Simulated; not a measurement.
The gradient vanishes at this geometry of WH4 (point group Td).

```xyz
5

W      0.0001     0.0000     0.0001
H     -0.0029    -0.0027     1.7113
H      1.6143    -0.0106    -0.5678
H     -0.7959     1.4037    -0.5694
H     -0.8157    -1.3902    -0.5741
```
Charge 0, spin multiplicity 3.

Question: Is this stationary point a minimum or a saddle point for PBE/def2-TZVP with def2 ECPs, unrestricted as run? Give the evidence from the Hessian.

Answer: Minimum. Modes (cm⁻¹): 574, 574, 574, 674, 674, 1938, 1938, 1938, 1974. No other multiplicity that converged ends lower. At this point <S²> = 2.02. Spin–orbit coupling is left out, which matters for heavy atoms.
